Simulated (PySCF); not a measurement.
Ga2(mu-H)2(H)4 (Ga2H6), SMILES [GaH3].[GaH3] (of the two monomers; the molecule is their bridged dimer), neutral, multiplicity 1.

Coordinates come from a B3LYP-D3(BJ)/def2-TZVP optimisation. The isomer is the one that the SMILES or the coordinates give; other isomers of the formula were not compared.

Method: C-PCM-PBE0/def2-SVP in PySCF.

The values are the electrostatic part of the solvation free energy, E(continuum) − E(gas) at the gas-phase geometry, in a cavity of scaled van der Waals radii (PySCF's table); cavitation and dispersion terms are not included. A continuum can't describe solvent molecules that bind to the metal. In vacuum the orbital gap is 7.48 eV. The dipole moment in vacuum is 0.00 D.

Q: Estimate the values in water (ε = 78.36), cyclohexanone (ε = 15.62), methanol (ε = 32.61). (An estimate is asked for; the answer gives what the named calculation found.)

A: 
| solvent | ε | ΔG(elec) (kcal/mol) | dipole (D) | gap (eV) |
|---|---|---|---|---|
| water | 78.36 | -1.4 | 0.00 | 7.67 |
| cyclohexanone | 15.62 | -1.3 | 0.00 | 7.66 |
| methanol | 32.61 | -1.3 | 0.00 | 7.66 |
